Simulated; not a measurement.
Reactions of C2HF5O (`FC(F)OC(F)(F)F`).

Gas-phase electronic energies from the program, PBE0-D4/def2-TZVP geometries. CCSD(T)/CBS is the MP2 limit (def2-TZVPP, def2-QZVPP) plus CCSD(T) − MP2 in def2-TZVPP, frozen cores. This one scheme is used for every species, atoms too. Functionals use def2-TZVPP. No spin–orbit coupling; open shells (•) take unrestricted orbitals. Spin–orbit coupling would lower the free atoms: a little for C, F, O. Elements past krypton have def2 core potentials. Bonds to Br, I are less sure, by a few kJ/mol each and by 10 to 20 or more in all where they break to atoms, as the def2 sets lack core-valence functions. Scalar relativity is left out up to krypton. One conformer a species, not always the lowest.

| reaction | MP2/CBS(def2) (kJ/mol) | ωB97X-V (kJ/mol) | CCSD(T)/CBS(def2) (kJ/mol) |
| --- | --- | --- | --- |
| `FC(F)OC(F)(F)F` + H₂ → `FCOC(F)(F)F` + H–F | -74 | -55 | -70 |
| `FC(F)OC(F)(F)F` → `F[C](F)F`• + `[O]C(F)F`• | 487 | 440 | 455 |
| `FC(F)OC(F)(F)F` + HI → `FC(F)I` + `OC(F)(F)F` | -3 | 15 | 5 |
| `FC(F)OC(F)(F)F` + H₂ → `FC(F)OC(F)F` + H–F | -64 | -43 | -59 |
| `FC(F)OC(F)(F)F` + `FC(F)(F)S` → `FC(F)(F)SC(F)(F)F` + `OC(F)F` | 7 | 16 | 12 |
| `FC(F)OC(F)(F)F` + `CC(O)F` → `CC(F)OC(F)F` + `OC(F)(F)F` | -29 | -27 | -28 |
| `FC(F)OC(F)(F)F` → `F[C]F` + `OC(F)(F)F` | 236 | 230 | 220 |
| `FC(F)OC(F)(F)F` + `CBr` → `FC(F)(F)CBr` + `OC(F)F` | -39 | -26 | -34 |
| `FC(F)OC(F)(F)F` → `F[C](F)OC(F)F`• + F• | 579 | 544 | 549 |
| `FC(F)OC(F)(F)F` → 2 C• + 5 F• + H• + O• | 3886 | 3712 | 3687 |

Largest T1 diagnostic: 0.017, for `F[C]F`.

Wall times of runs on species here (2 to 9 atoms): CCSD(T)/def2-QZVPP single point (4 runs), 0.15 to 17 s each on 2 threads, plus one NVIDIA H100 GPU for one of the runs; PBE0-D4/def2-TZVP vibrational analysis (16 runs), 0.15 s to 3.9 min each on 2 to 4 threads, plus one NVIDIA H100 GPU for one of the runs. They ran on various AMD EPYC, Arm Neoverse and Intel Xeon processors (where recorded). Some hosts and some GPUs were shared, so the times are rough. The program was a development build.
